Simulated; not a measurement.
Relaxation of W(O)F4 (intended: bonds W1–O2, W1–F3, W1–F4, W1–F5, W1–F6; every atom displaced at random, sigma 0.20 A). Method: PBE0/def2-TZVP with def2 ECPs, unrestricted.

Input:
```yaml
crystal:
  periodic: [false, false, false]
  atoms:
    - { symbol: W, position_ang: [0.2411, -0.0623, 0.052] }
    - { symbol: O, position_ang: [1.1746, -0.9767, 1.2202] }
    - { symbol: F, position_ang: [-1.1788, 0.6173, -1.1201] }
    - { symbol: F, position_ang: [0.3174, 1.5041, 0.8259] }
    - { symbol: F, position_ang: [0.961, -0.2051, -1.3251] }
    - { symbol: F, position_ang: [-1.5154, -0.8772, 0.3472] }
basis:
  gaussian: { orbitals: def2-TZVP }
hamiltonian:
  xc: pbe0
magnetization:
  spin_polarized: true
  initial_magnetization: 2
relax:
  f_tol: 0.004
  max_steps: 150
  escape_saddle: false
```

Output:

```
[...]
these checks for a lower state are left out or cut short: starts, cluster_reference, orbital_swaps, neighbouring_geometries, increment
integrals: 0.11 GiB planned
1175 factors; their error is unknown
mean field: 1.30 GiB planned
mean field evaluation 192: about -14736.6832 eV, gradient 2.4e-5 eV
mean field -14736.68316524 eV, -541.5631174401 hartree, gradient 2.4e-5 eV, S^2 2.006144; 0 other end points of the search recorded, 0 dependent functions left out
the calculation of the forces begins
reference -14736.68319413 eV, -541.5631185016 hartree; 30, 28 occupied and 165, 167 virtual orbitals, 1175 factors
relax step  13: F+E_penalty+E_count = -14736.68316524 eV  Δ(F+E_penalty+E_count) = -3.494e-3 eV  max|allowed force component| = 1.841e-1 eV/Å  Δτ_max = 0.0387 Å  (60 SCF iters, accepted)
these checks for a lower state are left out or cut short: starts, cluster_reference, orbital_swaps, neighbouring_geometries, increment
integrals: 0.11 GiB planned
1175 factors; their error is unknown
mean field: 1.30 GiB planned
mean field -14736.68550903 eV, -541.5632035727 hartree, gradient 5.5e-6 eV, S^2 2.006135; 0 other end points of the search recorded, 0 dependent functions left out
the calculation of the forces begins
reference -14736.68553791 eV, -541.5632046339 hartree; 30, 28 occupied and 165, 167 virtual orbitals, 1175 factors
relax step  14: F+E_penalty+E_count = -14736.68550903 eV  Δ(F+E_penalty+E_count) = -2.344e-3 eV  max|allowed force component| = 1.640e-1 eV/Å  Δτ_max = 0.0265 Å  (60 SCF iters, accepted)
these checks for a lower state are left out or cut short: starts, cluster_reference, orbital_swaps, neighbouring_geometries, increment
integrals: 0.11 GiB planned
1175 factors; their error is unknown
mean field: 1.30 GiB planned
mean field -14736.69112186 eV, -541.5634098404 hartree, gradient 5.9e-6 eV, S^2 2.006074; 0 other end points of the search recorded, 0 dependent functions left out
the calculation of the forces begins
reference -14736.69115072 eV, -541.5634109008 hartree; 30, 28 occupied and 165, 167 virtual orbitals, 1175 factors
relax step  15: F+E_penalty+E_count = -14736.69112186 eV  Δ(F+E_penalty+E_count) = -5.613e-3 eV  max|allowed force component| = 1.723e-1 eV/Å  Δτ_max = 0.0788 Å  (65 SCF iters, accepted)
these checks for a lower state are left out or cut short: starts, cluster_reference, orbital_swaps, neighbouring_geometries, increment
integrals: 0.11 GiB planned
1175 factors; their error is unknown
mean field: 1.30 GiB planned
mean field evaluation 224: about -14736.6760 eV, gradient 7.6e-3 eV
mean field -14736.67601631 eV, -541.5628547218 hartree, gradient 1.7e-5 eV, S^2 2.005937; 0 other end points of the search recorded, 0 dependent functions left out
the calculation of the forces begins
reference -14736.67604521 eV, -541.5628557836 hartree; 30, 28 occupied and 165, 167 virtual orbitals, 1175 factors
relax step  16: F+E_penalty+E_count = -14736.67601631 eV  Δ(F+E_penalty+E_count) = +1.511e-2 eV  max|allowed force component| = 4.972e-1 eV/Å  Δτ_max = 0.1302 Å  (82 SCF iters, rejected (line search))
these checks for a lower state are left out or cut short: starts, cluster_reference, orbital_swaps, neighbouring_geometries, increment
integrals: 0.11 GiB planned
1175 factors; their error is unknown
mean field: 1.30 GiB planned
mean field -14736.69587563 eV, -541.5635845383 hartree, gradient 2.0e-5 eV, S^2 2.006006; 0 other end points of the search recorded, 0 dependent functions left out
the calculation of the forces begins
reference -14736.69590448 eV, -541.5635855983 hartree; 30, 28 occupied and 165, 167 virtual orbitals, 1175 factors
relax step  17: F+E_penalty+E_count = -14736.69587563 eV  Δ(F+E_penalty+E_count) = -4.754e-3 eV  max|allowed force component| = 6.188e-2 eV/Å  Δτ_max = 0.0627 Å  (82 SCF iters, accepted)
these checks for a lower state are left out or cut short: starts, cluster_reference, orbital_swaps, neighbouring_geometries, increment
integrals: 0.11 GiB planned
1175 factors; their error is unknown
mean field: 1.30 GiB planned
mean field -14736.69596080 eV, -541.5635876681 hartree, gradient 2.1e-5 eV, S^2 2.006008; 0 other end points of the search recorded, 0 dependent functions left out
the calculation of the forces begins
reference -14736.69598964 eV, -541.5635887280 hartree; 30, 28 occupied and 165, 167 virtual orbitals, 1175 factors
relax step  18: F+E_penalty+E_count = -14736.69596080 eV  Δ(F+E_penalty+E_count) = -8.516e-5 eV  max|allowed force component| = 7.835e-2 eV/Å  Δτ_max = 0.0043 Å  (75 SCF iters, accepted)
these checks for a lower state are left out or cut short: starts, cluster_reference, orbital_swaps, neighbouring_geometries, increment
integrals: 0.11 GiB planned
1175 factors; their error is unknown
mean field: 1.30 GiB planned
mean field evaluation 256: about -14736.6962 eV, gradient 1.6e-5 eV
mean field -14736.69617870 eV, -541.5635956757 hartree, gradient 1.5e-5 eV, S^2 2.005997; 0 other end points of the search recorded, 0 dependent functions left out
the calculation of the forces begins
reference -14736.69620755 eV, -541.5635967359 hartree; 30, 28 occupied and 165, 167 virtual orbitals, 1175 factors
relax step  19: F+E_penalty+E_count = -14736.69617870 eV  Δ(F+E_penalty+E_count) = -2.179e-4 eV  max|allowed force component| = 9.372e-2 eV/Å  Δτ_max = 0.0087 Å  (61 SCF iters, accepted)
these checks for a lower state are left out or cut short: starts, cluster_reference, orbital_swaps, neighbouring_geometries, increment
integrals: 0.11 GiB planned
1175 factors; their error is unknown
mean field: 1.30 GiB planned
mean field -14736.69482602 eV, -541.5635459657 hartree, gradient 1.1e-5 eV, S^2 2.006020; 0 other end points of the search recorded, 0 dependent functions left out
the calculation of the forces begins
reference -14736.69485486 eV, -541.5635470257 hartree; 30, 28 occupied and 165, 167 virtual orbitals, 1175 factors
relax step  20: F+E_penalty+E_count = -14736.69482602 eV  Δ(F+E_penalty+E_count) = +1.353e-3 eV  max|allowed force component| = 1.146e-1 eV/Å  Δτ_max = 0.0491 Å  (80 SCF iters, rejected (line search))
these checks for a lower state are left out or cut short: starts, cluster_reference, orbital_swaps, neighbouring_geometries, increment
integrals: 0.11 GiB planned
1175 factors; their error is unknown
mean field: 1.30 GiB planned
mean field -14736.69683130 eV, -541.5636196586 hartree, gradient 1.9e-5 eV, S^2 2.005996; 0 other end points of the search recorded, 0 dependent functions left out
the calculation of the forces begins
reference -14736.69686015 eV, -541.5636207188 hartree; 30, 28 occupied and 165, 167 virtual orbitals, 1175 factors
relax step  21: F+E_penalty+E_count = -14736.69683130 eV  Δ(F+E_penalty+E_count) = -6.526e-4 eV  max|allowed force component| = 4.100e-3 eV/Å  Δτ_max = 0.0124 Å  (58 SCF iters, accepted)
these checks for a lower state are left out or cut short: starts, cluster_reference, orbital_swaps, neighbouring_geometries, increment
integrals: 0.11 GiB planned
1175 factors; their error is unknown
mean field: 1.30 GiB planned
mean field evaluation 288: about -14736.6968 eV, gradient 1.3e-5 eV
mean field -14736.69683292 eV, -541.5636197178 hartree, gradient 1.3e-5 eV, S^2 2.005995; 0 other end points of the search recorded, 0 dependent functions left out
the calculation of the forces begins
reference -14736.69686177 eV, -541.5636207780 hartree; 30, 28 occupied and 165, 167 virtual orbitals, 1175 factors
relax step  22: F+E_penalty+E_count = -14736.69683292 eV  Δ(F+E_penalty+E_count) = -1.612e-6 eV  max|allowed force component| = 7.429e-4 eV/Å  Δτ_max = 0.0015 Å  (64 SCF iters, accepted)
integrals: 0.11 GiB planned
1175 factors; their error is unknown
mean field: 1.30 GiB planned
mean field evaluation 320: about -14736.6968 eV, gradient 5.9e-5 eV
mean field -14736.69683292 eV, -541.5636197178 hartree, gradient 1.1e-5 eV, S^2 2.005995; 5 other end points of the search recorded, 0 dependent functions left out
the calculation of the forces begins
reference -14736.69686177 eV, -541.5636207780 hartree; 30, 28 occupied and 165, 167 virtual orbitals, 1175 factors
Total energy: -14736.69686177 eV, -541.5636207780 hartree
Atom 0 at    -0.025847     0.037853    -0.122669 Å, force    -0.000094     0.000743    -0.000015 eV/Å
Atom 1 at     0.350031    -0.506054     1.644029 Å, force     0.000230     0.000028    -0.000200 eV/Å
Atom 2 at    -1.555548     1.024728    -0.266857 Å, force     0.000106    -0.000355    -0.000082 eV/Å
Atom 3 at     0.997584     1.560979     0.311110 Å, force     0.000000    -0.000070     0.000214 eV/Å
Atom 4 at     1.213754    -0.532326    -1.336234 Å, force    -0.000217    -0.000303     0.000212 eV/Å
Atom 5 at    -0.980074    -1.585081    -0.229278 Å, force    -0.000025    -0.000042    -0.000130 eV/Å
Dipole moment:    -0.040525     0.059353    -0.193260 e Å
```

Vibrations at the relaxed geometry, end of the output:

```
mean field -14736.69681579 eV, -541.5636190883 hartree, gradient 2.7e-6 eV, S^2 2.005994; 0 other end points of the search recorded, 0 dependent functions left out
the calculation of the forces begins
reference -14736.69684459 eV, -541.5636201466 hartree; 30, 28 occupied and 165, 167 virtual orbitals, 1175 factors
Total energy: -14736.69684928 eV, -541.5636203192 hartree
Atom 0 at    -0.025847     0.037853    -0.122669 Å, force    -0.000589     0.000839    -0.000550 eV/Å
Atom 1 at     0.350031    -0.506054     1.644029 Å, force     0.000308     0.000012     0.000021 eV/Å
Atom 2 at    -1.555548     1.024728    -0.266857 Å, force     0.000159    -0.000256    -0.000027 eV/Å
Atom 3 at     0.997584     1.560979     0.311110 Å, force     0.000011    -0.000226     0.000369 eV/Å
Atom 4 at     1.213754    -0.532326    -1.336234 Å, force    -0.000054    -0.000341     0.000149 eV/Å
Atom 5 at    -0.980074    -1.585081    -0.229278 Å, force     0.000165    -0.000029     0.000039 eV/Å
Dipole moment:    -0.040527     0.059351    -0.193261 e Å
Vibrations: 41.23 72.92 158.91 164.90 212.33 225.44 236.04 659.35 660.04 688.84 724.73 754.69 cm⁻¹, zero-point energy 0.285128 eV
```

Outcome: the intended bonds are there; minimum. Spin–orbit coupling is left out, which matters for heavy atoms. The multiplicity was held at 3; this triplet is an excited state, since W(O)F4 (W(VI), d⁰) has a closed-shell singlet ground state, which was not computed here. <S²> = 2.01. Bonds are judged by distance (1.2 times the sum of covalent radii, 1.32 for bridging hydrogen, 1.5 where pieces are held stiffly; atoms across a flat four-ring of two O, N, S or halogen bridges, and doubly bridged s-block atoms, are not joined).
